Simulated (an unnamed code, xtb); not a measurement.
One start, two levels: InI3 (intended: SMILES [I][In]([I])[I]), every atom displaced at random, sigma 0.20 A.

```xyz
4

In     0.0266     0.1667     0.4033
I      0.1436     1.0206    -2.4357
I      2.0095     0.6208     1.4799
I     -2.1798    -1.8080     0.5525
```
Charge 0, spin multiplicity 1.

With GFN2-xTB (xtb) the first stationary point (minimum) lies 63.8 kcal/mol below the start; the intended bonds are there; point group D3h.

Q: What does PBE0-D3(BJ)/def2-TZVP with def2 ECPs, restricted in the unnamed code give from the same start?

A: The same connectivity: the first stationary point (minimum) lies 38.8 kcal/mol below the start; the intended bonds are there; point group D3h.
Bonds (Å): In1–I2 2.638, In1–I3 2.638, In1–I4 2.638; angles (°): I2–In1–I3 120.0, I2–In1–I4 120.0, I3–In1–I4 120.1.  Bonds are judged by distance (1.2 times the sum of covalent radii, 1.32 for bridging hydrogen, 1.5 where pieces are held stiffly; atoms across a flat four-ring of two O, N, S or halogen bridges, and doubly bridged s-block atoms, are not joined).
